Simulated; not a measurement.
Task: Spin polarisation of the 5p2 shell in Sn. Start: [Kr] 4d10 5s2 5p(up 1, down 1); electrons of 5p are moved from spin down to spin up, other shells keep equal spins. Calculated with a radial shooting solver on a logarithmic mesh with Libxc functionals: scalar-relativistic Kohn-Sham, PBE, spin-polarised, spherical densities, finite nucleus; Fermi nuclear charge, rms radius of each element as measured or else 0.836 A^(1/3) + 0.57 fm. Estimate the energy gained and the exchange splitting at a moment of 2 Bohr magnetons.

Result: At moment 2 the spin-polarisation energy is -0.638 eV and the 5p exchange splitting 1.296 eV, that is 0.648 eV per Bohr magneton; E = -I m^2/4 would give I = 0.638 eV.

Of two timed runs behind this, the shorter took 0.17 s of wall time and the longer 0.18 s, on one thread (processor not recorded).
